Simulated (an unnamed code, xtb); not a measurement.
One start relaxed at several levels (xtb for GFN2-xTB, else the unnamed code in def2-TZVP with def2 ECPs; the unnamed code runs restricted): HfBr4 (intended: SMILES [Br][Hf]([Br])([Br])[Br]), bond Hf1-Br4 stretched by 0.9 A.

```xyz
5

Hf     0.1614     0.0673    -0.0483
Br     0.1677     0.4756    -2.5083
Br     0.5664     2.2119     1.1569
Br    -2.8519    -1.1917     0.8721
Br     1.9564    -1.5629     0.5275
```
Charge 0, spin multiplicity 1.

Bonds are judged by distance (1.2 times the sum of covalent radii, 1.32 for bridging hydrogen, 1.5 where pieces are held stiffly; atoms across a flat four-ring of two O, N, S or halogen bridges, and doubly bridged s-block atoms, are not joined).

| level | first stationary point | lowering from it (kcal/mol) | final structure | point group | Br–Hf bonds (Å) | lowest mode (cm⁻¹) | rough cost (core-s, shared machine) |
|---|---|---|---|---|---|---|---|
| GFN2-xTB | minimum | 0.0 | same bonds | Td | 2.492 | 39 | - |
| PBE | minimum | 0.0 | same bonds | Td | 2.483 to 2.484 | 60 | 400 |
| PBE0 | minimum | 0.0 | same bonds | Td | 2.471 | 61 | 900 |

Spin–orbit coupling is left out, which matters for heavy atoms.
